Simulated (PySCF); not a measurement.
**$^{15}$N shieldings along a series**

GIAO PBE0/pcSseg-1 on GFN2-xTB geometries (PySCF 2.14, gas phase, non-relativistic):

```csv
SMILES,Hirshfeld charge (e) of N,σ(N) (ppm)
C[SiH2][Si@@H]1C[SiH2][C@@H]1C#N,-0.252,-23.7
CC[Si@@H]1C[SiH2][C@H](C#N)[SiH2]1,-0.254,-21.1
CC[Si@@H]1C[SiH2][C@@H]1C#N,-0.258,-24.0
CC[Si@@H]1C[SiH2][Si@@H]1C#N,-0.208,-108.9
CC[Si@@H]1C[SiH2][C@H]1CC#N,-0.238,-26.5
N#C[C@@H]1[SiH2]C[Si@@H]1C[SiH3],-0.257,-25.4
```

Q: Fit σ(N) as a line in the Hirshfeld charge of N. How well does it hold?

A: σ = -449.5 − 1681.8 x, with x in e; correlation -0.94, rms deviation 11.1 ppm, largest 22.7 ppm at `CC[Si@@H]1C[SiH2][C@H]1CC#N`. A charge says how many electrons sit at the atom, not how easily they circulate, so such a line holds only within like compounds.

Q: A further member, `CC[Si@@H]1CC[C@H]1C#N`, has x = -0.257. What does the line predict, and what does the calculation give?

A: The line gives -17.3 ppm; the calculation -28.4 ppm, a difference of -11.1 ppm, within the usual scatter of the fit.

Timing: 7 timed runs behind this (PBE0/pcSseg-1 NMR shielding; inputs of 19 to 22 atoms) took 67 s to 2.9 min of wall time each (median 1.8 min), on one thread of various Arm Neoverse and Intel Xeon processors. The hosts were shared, so the times are rough.
